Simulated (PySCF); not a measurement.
C6H14GaNO.
Structure used (PBE0-D3(BJ)/def2-SVP), in Å, numbered top down from 1:
```
atom  x, y, z in Å
C1     4.540    0.455   -0.245
N2     3.377    0.101    0.519
C3     2.221    0.381    0.066
Ga4    0.659   -0.115    1.183
O5    -0.874    0.459   -0.194
C6    -2.134    0.950    0.267
C7    -3.111   -0.224    0.130
C8    -2.376   -1.224   -0.785
C9    -1.155   -0.448   -1.260
H10    5.176    1.138    0.344
H11    5.148   -0.444   -0.435
H12    4.304    0.940   -1.216
H13    2.136    0.902   -0.924
H14    0.282   -1.651    1.264
H15    0.221    0.844    2.359
H16   -2.424    1.801   -0.372
H17   -1.990    1.310    1.293
H18   -3.329   -0.675    1.107
H19   -4.066    0.111   -0.299
H20   -2.993   -1.572   -1.626
H21   -2.055   -2.105   -0.213
H22   -0.259   -1.061   -1.425
H23   -1.361    0.138   -2.172
```

Computed with PySCF at PBE0/pcSseg-1, non-relativistic, on one gas-phase PBE0-D3(BJ)/def2-SVP geometry that isn't relaxed in the solvent. The solvent is an IEF-PCM continuum (van der Waals radii × 1.2). Specific hydrogen bonds and non-electrostatic terms are outside this model. Spin–orbit coupling is left out although an atom past zinc is present.

Gas phase at PBE0/pcSseg-1: HOMO -6.07 eV, LUMO 0.13 eV, dipole 5.66 D.

**Question.** What does the continuum do to the energy, the frontier levels and the dipole at PBE0/pcSseg-1 in methanol and acetonitrile?

**Answer.** 
```json
{"solvent": "methanol", "ε": "32.61", "E(solvent) − E(gas) (kcal/mol)": "-8.08", "polarisation term (kcal/mol)": "-9.55", "distortion of the solute (kcal/mol)": "1.47", "HOMO (eV)": "-6.52", "LUMO (eV)": "-0.20", "dipole (D)": "7.01"}
{"solvent": "acetonitrile", "ε": "35.69", "E(solvent) − E(gas) (kcal/mol)": "-8.11", "polarisation term (kcal/mol)": "-9.60", "distortion of the solute (kcal/mol)": "1.49", "HOMO (eV)": "-6.52", "LUMO (eV)": "-0.20", "dipole (D)": "7.01"}
```

The polarisation term is half the interaction of the solute with the surface charges that it induces; the rest is the cost of distorting the solute's density. The sum is the electrostatic part of solvation alone. From methanol to acetonitrile the lowering changes by a factor 1.00, Onsager's factor (ε − 1)/(2ε + 1) by 1.00 and ε itself by 1.1.

**Question.** Which radius a makes the point-dipole formula ΔE = −[(ε − 1)/(2ε + 1)]·μ²/a³ give the value in acetonitrile, with the gas-phase dipole?

**Answer.** μ = 2.226 au and |ΔE| = 0.01293 Eh give a = 3.01 Å; the farthest nucleus lies 5.32 Å from the centroid of the nuclei, so such a sphere wouldn't even hold the nuclei. The formula assumes a rigid point dipole at the centre of a sphere.

**Question.** Give the dipole vector in the frame of the coordinates (D, pointing from negative to positive charge), gas and acetonitrile.

**Answer.** Gas (-4.42, 0.58, -3.49), solvent (-5.17, 0.95, -4.64). Its length changes by +24 % and its direction by 4°.

**Question.** Which Mulliken charges (PBE0/pcSseg-1) respond most in acetonitrile (means over atoms taken as equivalent)?

**Answer.** 
```
      atoms                     environment  gas (e)  solvent (e)  change
         N2                    C=N nitrogen   -0.422       -0.478  -0.056
        Ga4  gallium bonded to C, O and 2 H   +0.661       +0.712  +0.051
    H14/H15             hydrogen on gallium   -0.165       -0.206  -0.041
        H13        hydrogen on a C=N carbon   +0.080       +0.110  +0.030
         O5     oxygen bonded to 2 C and Ga   -0.626       -0.641  -0.015
H10/H11/H12                 methyl hydrogen   +0.101       +0.114  +0.013
```

**Question.** How do the nuclear quadrupole coupling constants eQVzz/h respond in acetonitrile?

**Answer.** 
```tsv
nucleus	Q (barn)	gas (MHz)	solvent (MHz)	η gas	η solvent
14N at N2	0.02044	-5.43	-5.26	0.34	0.34
69Ga at Ga4	0.171	129.25	123.01	0.03	0.02
17O at O5	-0.0256	11.87	11.66	0.73	0.70
```

Cost: 3 timed runs behind this (PBE0/pcSseg-1 NMR shielding; inputs of 23 atoms) took 49 to 54 s of wall time each, on one thread of Arm Neoverse V2. The hosts were shared with other jobs.
